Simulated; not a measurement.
Reactions of C2H5FGeO (`C[CH]1[O][GeH]1[F]`).

Computed with an electronic-structure code on PBE0-D4/def2-TZVP structures; ΔE is electronic, products minus reactants. CCSD(T)/CBS is the MP2 limit (def2-TZVPP, def2-QZVPP) plus CCSD(T) − MP2 in def2-TZVPP, frozen cores. This one scheme is used for every species. Functionals use def2-TZVPP. B3LYP here is the variant with VWN-RPA as its local correlation; programs differ in this. For Ge outer-core shells are correlated without core-valence functions, which leaves a few kJ/mol of doubt a bond. Scalar relativity is left out up to krypton. Each species was taken in one conformer, which may not be the lowest. Close contacts that the SMILES don't draw, and that count in the energies: Ge···O 2.46 Å in `F[CH]1O[CH2][GeH2]1`.

```tsv
reaction	CCSD(T)/CBS(def2) (kJ/mol)
`C[C@H]1[O][Ge@@H]1[F]` → `F[CH]1O[CH2][GeH2]1`	152
`C[C@H]1[O][Ge@@H]1[F]` + `CB(N)O` → `COB(C)N` + `[F][GeH]1[CH2][O]1`	76
`C[C@H]1[O][Ge@@H]1[F]` → `O/C(F)=[CH]\[GeH3]`	85
`C[C@H]1[O][Ge@@H]1[F]` + `C[SiH2]SS` → `C[SiH2]SSC` + `[F][GeH]1[CH2][O]1`	14
`C[C@H]1[O][Ge@@H]1[F]` → `O[C]1(F)[CH2][GeH2]1`	157
`C[C@H]1[O][Ge@@H]1[F]` → `F[CH2][GeH]1[CH2][O]1`	?
`C[C@H]1[O][Ge@@H]1[F]` → `[CH3][Ge@H]1[O][C@@H]1F`	?
`C[C@H]1[O][Ge@@H]1[F]` → `[CH3][GeH]([F])[CH]=O`	-55
`C[C@H]1[O][Ge@@H]1[F]` + H₂ → `[F][GeH]1[CH2][O]1` + CH₄	-48
`C[C@H]1[O][Ge@@H]1[F]` → `[F][GeH]1[CH2]C[O]1`	?
```

Fill in the missing values. (Best estimate.)

The program gave: `C[C@H]1[O][Ge@@H]1[F]` → `F[CH2][GeH]1[CH2][O]1`: +150.6 kJ/mol; `C[C@H]1[O][Ge@@H]1[F]` → `[CH3][Ge@H]1[O][C@@H]1F`: +85.8 kJ/mol; `C[C@H]1[O][Ge@@H]1[F]` → `[F][GeH]1[CH2]C[O]1`: -93.8 kJ/mol.

Largest T1 diagnostic: 0.014, for `[CH3][Ge@H]1[O][C@@H]1F`.

Wall-clock times of runs on species here (2 to 13 atoms): PBE0-D4/def2-TZVPP single point (15 runs), 0.05 to 12 s each on 2 to 4 threads, plus one NVIDIA H100 GPU for one of the runs; CCSD(T)/def2-TZVPP single point (15 runs), 0.1 s to 7.9 min each on 2 to 4 threads, plus one NVIDIA H100 GPU for 3 of the runs. They ran on various AMD EPYC, Arm Neoverse and Intel Xeon processors (where recorded). Some hosts and some GPUs were shared, and the program was a development build.
